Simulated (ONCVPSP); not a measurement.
## Pseudopotential generation for P: ONCV, PBE, scalar-relativistic.

P, optimised norm-conserving Vanderbilt (ONCV), made with ONCVPSP 4.0.1 (PBE, scalar-relativistic). Core [Ne], reference 3s2 3p3. Waves: 3s: rc 1.10 bohr, ncon 4, nbas 7, qcut 5.6 1/bohr, 2 projectors, debl 3.3 Ha; 3p: rc 1.40 bohr, ncon 5, nbas 9, qcut 4.7 1/bohr, 2 projectors, debl 3.4 Ha; d scattering state at 0.23 Ha: rc 1.30 bohr, ncon 4, nbas 7, qcut 6.8 1/bohr, 1 projector. Local part: polynomial inside 0.85 bohr (lpopt 5, dvloc0 0 Ha). Core correction: Teter function fitted to the true core (icmod 2), fcfact 0.6.

**Question.** Does the generator finish with these settings?

**Answer.** No. ONCVPSP 4.0.1 stopped with "optimize: ERROR ps0norm > uunorm, code will stop": the continuity conditions at rc already need more norm inside rc than the all-electron wave has, so norm conservation cannot be met. It happened in the s channel.

The ONCVPSP run behind this lasted 0.22 s of wall time on one thread (processor not recorded).
